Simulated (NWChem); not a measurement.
System: C2H6O2Si; SMILES [SiH3]C1OCO1

```xyz
11

Si     0.1434     1.6874     0.0000
C     -0.6204    -0.0761     0.0000
O     -0.0996    -0.9126    -1.0278
C      0.4181    -1.7269     0.0000
O     -0.0996    -0.9126     1.0278
H     -0.3085     2.4209     1.2196
H      1.6284     1.5533     0.0000
H     -0.3085     2.4209    -1.2196
H     -1.7319    -0.0669     0.0000
H     -0.0052    -2.7525     0.0000
H      1.5256    -1.7799     0.0000
```
Atoms are numbered in this order, from 1.

Computed with NWChem. All runs use the structure optimised with PBE0/def2-SVP.

### Question
Predict the results for CAM-B3LYP/def2-SVP. Quantities: highest occupied level (eV); orbital gap (eV); dipole (D).

### Answer
| Property | Value |
|---|---|
| highest occupied level (eV) | -8.14 |
| orbital gap (eV) | 10.17 |
| dipole (D) | 0.16 |
